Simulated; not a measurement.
Results of a calculation; reference values are marked as such.
The nobelium ion No100+, configuration [He].

Level of theory: non-relativistic Kohn-Sham, LDA (Slater exchange, Perdew-Wang correlation), spin-unpolarised, spherical densities, point nucleus; relativity is left out, which matters for an element this heavy (a radial shooting solver on a logarithmic mesh with Libxc functionals).

Energy parts (Ry):
part                       energy
total                 -20663.3381
kinetic                20662.7790
electron-nucleus      -41470.4815
Hartree                  253.9726
exchange-correlation    -109.6082

Orbitals (lengths in bohr, moments of r in powers of bohr):
\begin{tabular}{lrrrr}
orbital & occ. & eigenvalue (Ry) & <r^2> & <r^4> \\ \hline
1s & 2 & -10222.86 & 0.0002910 & 2.121e-07 \\
\end{tabular}

The highest occupied level is 1s at -139089 eV. Virial ratio -V/T = 2.00003. The density falls to 0.001 e/bohr^3 at r = 0.10 bohr.

Time and hardware: the calculation behind this took 0.01 s (wall time) on one thread (processor not recorded).
